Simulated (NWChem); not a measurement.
CH₃BO; SMILES of its parts B.[C-]#[O+]

```xyz
6

B      0.0000     0.0000    -1.3336
H     -0.2590    -1.1520    -1.6412
H     -0.8682     0.8003    -1.6412
H      1.1272     0.3518    -1.6412
O      0.0000     0.0000     1.3175
C      0.0000     0.0000     0.1856
```
Atoms are numbered in this order, from 1.

Level: PBE0/def2-SVP (NWChem), optimised geometry, unscaled harmonic frequencies. 

List the harmonic frequencies with IR intensities, and the thermochemistry.


```
frequency (cm⁻¹)  IR intensity (km/mol)
----------------  ---------------------
288                                 5.7
288                                 5.7
783                                30.6
793                                 6.9
793                                 6.9
1066                                0.0
1078                                0.3
1078                                0.3
2276                              514.5
2461                                0.1
2558                               35.0
2558                               35.0
```

```
Property                                                                            Value
-----------------------------------------------------------------------  ----------------
zero-point energy                                                           22.9 kcal/mol
thermal correction to the enthalpy at 298.15 K (with zero-point energy)     26.0 kcal/mol
heat capacity Cv                                                         12.3 cal/(mol K)
entropy at 298.15 K and 1 atm (symmetry number 3)                        59.8 cal/(mol K)
dipole moment                                                                      1.49 D
```

Rigid rotor and harmonic oscillator.
